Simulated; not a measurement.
Species: S. Configuration: [Ne] 3s1 3p4 4f1 (not the ground configuration).

Method: Dirac Kohn-Sham, PBE, spin-unpolarised, spherical densities, point nucleus; open shells fill j = l - 1/2 first; computed with a radial shooting solver on a logarithmic mesh with Libxc functionals.

Energy parts (hartree):
part                      energy
total                 -398.25050
kinetic                400.03233
electron-nucleus      -944.35647
Hartree                171.20236
exchange-correlation   -25.12873

Orbitals (lengths in bohr, moments of r in powers of bohr; <r^-3> diverges for s and p1/2; r(90%) holds 90 % of the orbital's charge):
orbital  occ.  eigenvalue (hartree)    <1/r>     <r^-3>      <r^4>  r(90%)
1s1/2       2             -88.83651    15.66          -  0.0004124   0.173
2s1/2       2              -8.19816    3.070          -     0.1350   0.750
2p1/2       2              -6.20076    2.974          -     0.1273   0.734
2p3/2       4              -6.15430    2.954      80.68     0.1296   0.738
3s1/2       1              -0.97635   0.8455          -      15.30    2.45
3p1/2       2              -0.57754   0.7232          -      30.02    2.89
3p3/2       2              -0.57381   0.7200      6.531      30.46    2.90
3d3/2       0              -0.09585   0.3856     0.1778      611.9    5.95
3d5/2       0              -0.09577   0.3853     0.1771      613.6    5.96
4s1/2       0              -0.14125   0.2706          -       1226    7.29
4p1/2       0              -0.07722   0.1953          -       5170    10.6
4p3/2       0              -0.07690   0.1945     0.5631       5249    10.6
4f5/2       1              -0.01601  0.06297  0.0003599     145900    24.0
4f7/2       0              -0.01601  0.06297  0.0003599     145900    24.0

The highest occupied level is 4f5/2 at -0.436 eV. The configuration is held as typed, so some empty levels lie below it. Summed over all electrons, <r^2> = 351.0 bohr^2, which gives a Langevin (diamagnetic) susceptibility term of -278 x 10^-6 cm^3/mol.

The calculation behind this took 0.13 s (wall time) on one thread (processor not recorded).
